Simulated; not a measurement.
Reactions of C$_{2}$H$_{9}$SbSi (`C[CH2][SbH][SiH3]`).

Computed with an electronic-structure code on PBE0-D4/def2-TZVP structures; ΔE is electronic, products minus reactants. CCSD(T)/CBS is the MP2 limit (def2-TZVPP, def2-QZVPP) plus CCSD(T) − MP2 in def2-TZVPP, frozen cores. This one scheme is used for every species. DFT in def2-TZVPP. def2 core potentials past Kr. For In, Mg, Sb, Se, Y outer-core shells are correlated without core-valence functions, which leaves a few kJ/mol of doubt a bond. Scalar relativity is left out up to krypton. Each species was taken in one conformer, which may not be the lowest.

```csv
reaction,PBE-D4 (kcal/mol),ωB97X-V (kcal/mol)
`C[CH2][SbH][SiH3]` + `[OH][Mg][Cl]` → `[SiH3][O][Mg][Cl]` + `C[CH2][SbH2]`,-15.9,-20.9
`C[CH2][SbH][SiH3]` + `[NH2][AlH][OH]` → `[OH][AlH][NH][SiH3]` + `C[CH2][SbH2]`,-1.4,-5.3
`C[CH2][SbH][SiH3]` + `[OH][InH][Cl]` → `C[O][InH][Cl]` + `[CH3][SbH][SiH3]`,12.3,11.9
`C[CH2][SbH][SiH3]` + `OB(F)F` → `FB(F)[SiH3]` + `C[CH2][SbH][OH]`,41.4,41.0
`C[CH2][SbH][SiH3]` + `C[N](C)[Y]([OH])[OH]` → `C[N](C)[Y]([OH])[O][SiH3]` + `C[CH2][SbH2]`,-14.6,-19.7
`C[CH2][SbH][SiH3]` + `CO[SiH](O)F` → `CO[SiH](F)[SiH3]` + `C[CH2][SbH][OH]`,34.2,36.0
`C[CH2][SbH][SiH3]` + `[SiH3][SeH]` → `[SiH3][SbH2]` + `CC[Se][SiH3]`,2.6,2.5
`C[CH2][SbH][SiH3]` + `C#CS[SiH3]` → `[SiH3][S][SbH][SiH3]` + `C#CCC`,-23.1,-24.4
`C[CH2][SbH][SiH3]` + `OBOCF` → `FCOBO[SiH3]` + `C[CH2][SbH2]`,-7.6,-13.1
`C[CH2][SbH][SiH3]` + `C[S][Mg][OH]` → `C[S][Mg][O][SiH3]` + `C[CH2][SbH2]`,-16.3,-21.3
```

(1) Give the CCSD(T)/CBS values in the same order. (Estimate.)

Largest T1 diagnostic: 0.016, for `C[O][InH][Cl]`.

Answers

(1) The program gave: -20.5, -4.1, 13.4, 42.8, -18.9, 38.2, 3.9, -24.4, -12.2, -21.0 kcal/mol.

Wall times of runs on species here (4 to 17 atoms): PBE-D4/def2-TZVPP single point (26 runs), 0.6 to 4.2 s each on 2 to 4 threads, plus one NVIDIA H100 GPU for 2 of the runs; PBE0-D4/def2-TZVP vibrational analysis (24 runs), 8.5 s to 5.6 min each on 2 to 4 threads, plus one NVIDIA H100 GPU for 2 of the runs. They ran on various AMD EPYC, Arm Neoverse and Intel Xeon processors (where recorded). Some hosts and some GPUs were shared, and the program was a development build.
